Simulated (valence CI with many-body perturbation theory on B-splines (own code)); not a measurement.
## E1 line list for Rf II

Calculated by configuration interaction combined with many-body perturbation theory (CI+MBPT): three valence electrons over a frozen Dirac-Fock core [Rn] 5f14, a basis of 7 s, 7 p, 8 d, 6 f, 4 g, 1 h functions for each j, with the one-electron correlation potential Σ1, the two-electron term Σ2, the three-electron term Σ3, Breit, model QED; selected CI, second order for the rest, scaled by the run's own slope (own B-spline code, finite nucleus).

For open d shells near neutrality this method errs by about 400 cm⁻¹ on average, and by 1,000 to 3,000 in the worst levels.

Lines 301 to 350 of 590 in falling wavelength, among levels below 89698 cm⁻¹, chosen from the strongest by gf and those to the six lowest levels. Wavelengths and rates use the calculated energies, so an error of 400 cm⁻¹ moves a line at 250.9 nm by 1 % and its rate by three times that or more. Electric multipoles are in the length gauge, E1 and E2 with the static RPA response of the core. Weak lines are less certain than strong ones. Lines between different terms over intervals too small for the method are left out, as are lines whose strength nearly cancels. Where a level lies close to another of its J and parity, the split of strength between their lines is uncertain. The highest levels of a list are the least certain.

Names give the largest LS component (configuration and term), which can be under half, so a name can repeat, a term be missing and a line seem to break the LS rules; names also repeat where a configuration has a term twice. Letters in brackets count levels of one name in rising energy.

| λ vac (nm) | Upper | Lower | A (s⁻¹) | log gf | Branch % |
| --- | --- | --- | --- | --- | --- |
| 250.9 | 6d 7s 7d 4F_5/2 | 6d 7s 7p 4D°_5/2 | 9.35e+07 | -0.28 | 15.5 |
| 250.8 | 6d2 7p 4G°_7/2 | 6d2 7s 4F_5/2 | 9.07e+07 | -0.16 | 30.8 |
| 250.7 | 6d 7s 7p 2F°_5/2 [b] | 6d2 7s 4F_5/2 | 2.08e+07 | -0.93 | 2.7 |
| 250.0 | 6d 7s 8s 4D_7/2 | 6d 7s 7p 4F°_7/2 | 1.26e+08 | -0.03 | 26.3 |
| 250.0 | 6d2 7p 4D°_3/2 [c] | 6d2 7s 2D_5/2 | 1.17e+08 | -0.36 | 16.6 |
| 249.3 | 6d2 7p 4D°_7/2 [a] | 6d2 7s 2F_5/2 | 2.96e+07 | -0.66 | 6.3 |
| 249.0 | 6d 7s 7p 4D°_5/2 | 6d 7s2 2D_5/2 | 5.75e+07 | -0.49 | 37.2 |
| 248.4 | 6d2 7p 4F°_9/2 | 6d2 7s 2G_9/2 | 1.50e+07 | -0.86 | 3.1 |
| 248.0 | 6d 7p2 4F_3/2 | 6d 7s 7p 2F°_5/2 [a] | 3.88e+07 | -0.84 | 3.9 |
| 247.8 | 6d 7s 7p 2F°_7/2 [b] | 6d2 7s 4F_7/2 | 1.85e+07 | -0.87 | 2.9 |
| 247.3 | 6d2 7p 2D°_3/2 [a] | 6d2 7s 2D_5/2 | 1.31e+08 | -0.32 | 23.9 |
| 246.9 | 6d2 7p 4D°_3/2 [b] | 6d2 7s 2F_5/2 | 5.13e+07 | -0.73 | 5.9 |
| 246.0 | 6d 7s 7d 4G_5/2 [b] | 6d 7s 7p 2D°_3/2 [a] | 7.13e+07 | -0.41 | 14.7 |
| 245.6 | 6d 7s 7d 4D_3/2 [a] | 6d 7s 7p 2D°_3/2 [a] | 5.86e+07 | -0.67 | 10.2 |
| 244.9 | 6d 7s 8s 4D_5/2 | 7s2 7p 2P°_3/2 [a] | 1.15e+08 | -0.21 | 24.6 |
| 242.4 | 6d 7s 7p 4P°_5/2 [b] | 6d2 7s 4F_3/2 | 1.21e+07 | -1.19 | 3.0 |
| 242.3 | 6d2 7p 2F°_5/2 [b] | 6d2 7s 2D_5/2 | 9.19e+07 | -0.31 | 23.2 |
| 241.7 | 6d 7s 8s 4D_3/2 | 6d 7s 7p 4F°_5/2 | 4.64e+07 | -0.79 | 9.7 |
| 241.6 | 7s2 7d 2D_3/2 | 7s2 7p 2P°_3/2 [a] | 9.42e+07 | -0.48 | 20.8 |
| 241.1 | 6d2 7p 4D°_5/2 | 6d2 7s 2F_5/2 | 1.32e+08 | -0.16 | 18.1 |
| 240.9 | 6d 7s 8s 4D_7/2 | 6d 7s 7p 4P°_5/2 [a] | 8.75e+07 | -0.22 | 18.3 |
| 240.8 | 6d 7s 7p 2D°_3/2 [c] | 6d2 7s 4F_5/2 | 8.47e+07 | -0.53 | 15.9 |
| 240.8 | 6d 7s 8s 2D_5/2 [a] | 6d 7s 7p 4F°_7/2 | 4.71e+07 | -0.61 | 10.8 |
| 240.6 | 7s 7p2 2P_1/2 | 7s2 7p 2P°_3/2 [b] | 1.11e+08 | -0.72 | 6.0 |
| 240.4 | 6d2 7p 2G°_7/2 [a] | 6d2 7s 2G_7/2 | 1.41e+08 | -0.01 | 21.4 |
| 240.4 | 6d2 7p 2F°_7/2 [a] | 6d2 7s 2F_7/2 | 4.67e+07 | -0.49 | 5.9 |
| 240.4 | 6d2 7p 2G°_7/2 [b] | 6d2 7s 2G_9/2 | 1.25e+08 | -0.06 | 25.1 |
| 240.1 | 6d 7s 7d 4G_7/2 | 6d 7s 7p 2F°_5/2 [a] | 8.55e+07 | -0.23 | 18.2 |
| 239.8 | 6d 7s 7p 2P°_1/2 [a] | 6d2 7s 4F_3/2 | 1.30e+07 | -1.65 | 1.0 |
| 239.7 | 7s2 7d 2D_5/2 [a] | 7s2 7p 2P°_3/2 [a] | 2.68e+07 | -0.86 | 12.7 |
| 239.2 | 6d 7p2 4F_5/2 | 6d 7s 7p 4D°_5/2 | 7.57e+07 | -0.41 | 7.8 |
| 238.9 | 6d 7s 7p 4P°_3/2 | 6d 7s2 2D_5/2 | 6.37e+06 | -1.66 | 3.1 |
| 238.8 | 6d 7s 7p 2F°_5/2 [b] | 6d2 7s 4F_3/2 | 6.89e+07 | -0.45 | 9.0 |
| 237.7 | 6d 7s 7d 4D_5/2 | 6d 7s 7p 2D°_3/2 [a] | 3.84e+07 | -0.71 | 9.1 |
| 237.4 | 7s 7p2 2D_3/2 | 6d 7s 7p 4D°_1/2 | 1.13e+08 | -0.42 | 10.9 |
| 236.8 | 6d 7s 7d 4D_5/2 | 6d 7s 7p 2F°_5/2 [a] | 5.77e+07 | -0.54 | 13.8 |
| 236.4 | 6d2 7p 4F°_9/2 | 6d2 7s 2G_7/2 | 1.59e+07 | -0.88 | 3.3 |
| 236.1 | 6d 7s 8s 4D_5/2 | 6d 7s 7p 4F°_5/2 | 1.31e+08 | -0.18 | 28.2 |
| 235.0 | 6d2 7p 4G°_9/2 [a] | 6d2 7s 4F_7/2 | 6.59e+07 | -0.26 | 25.1 |
| 235.0 | 6d2 7p 2D°_5/2 [b] | 6d2 7s 2P_3/2 | 3.74e+07 | -0.73 | 5.4 |
| 232.9 | 7s2 7d 2D_3/2 | 6d 7s 7p 4F°_5/2 | 7.72e+07 | -0.60 | 17.0 |
| 232.9 | 6d2 7p 2D°_5/2 [b] | 6d2 7s 2F_7/2 | 1.12e+08 | -0.26 | 16.2 |
| 232.4 | 6d 7s 8s 2D_5/2 [a] | 6d 7s 7p 4P°_5/2 [a] | 9.00e+07 | -0.36 | 20.7 |
| 231.9 | 6d2 7p 4D°_3/2 [c] | 6d2 7s 2P_1/2 | 4.00e+07 | -0.89 | 5.7 |
| 231.9 | 6d 7s 7p 2F°_5/2 [a] | 6d 7s2 2D_3/2 | 6.80e+07 | -0.48 | 50.4 |
| 231.2 | 7s2 7d 2D_5/2 [a] | 6d 7s 7p 4F°_5/2 | 3.57e+07 | -0.77 | 16.9 |
| 231.0 | 6d 7s 7p 2D°_3/2 [a] | 6d 7s2 2D_3/2 | 2.77e+07 | -1.05 | 39.0 |
| 229.8 | 6d 7s 7p 2D°_3/2 [c] | 6d2 7s 4F_3/2 | 5.66e+06 | -1.75 | 1.1 |
| 228.5 | 6d2 7p 4F°_7/2 | 6d2 7s 4F_9/2 | 9.13e+07 | -0.24 | 13.7 |
| 228.4 | 6d2 7p 2G°_9/2 [a] | 6d2 7s 2F_7/2 | 6.47e+07 | -0.30 | 13.9 |

Run time: the run behind this took 2.4 min on one thread of Intel Xeon at 2.3 GHz. The host was shared with other jobs, which can slow a run.
